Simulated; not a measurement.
The gradient vanishes at this geometry of [H5P2]+.

```xyz
7

P      1.2685     0.0479     0.8335
P     -0.7336     0.1352    -0.0750
H      1.8296     0.5876    -0.3701
H      1.4028    -1.3081     0.3884
H     -1.6636    -0.5765     0.7155
H     -1.2050     1.4669    -0.0989
H     -0.8987    -0.3530    -1.3935
```
Charge +1, spin multiplicity 1.

Question: Minimum or saddle, according to PBE-D3(BJ)/def2-TZVP, restricted?

Answer: Minimum. Harmonic wavenumbers (cm⁻¹): 186, 435, 488, 495, 789, 825 (the lowest ones). The finite-difference Hessian keeps the D3 coordination weights fixed.
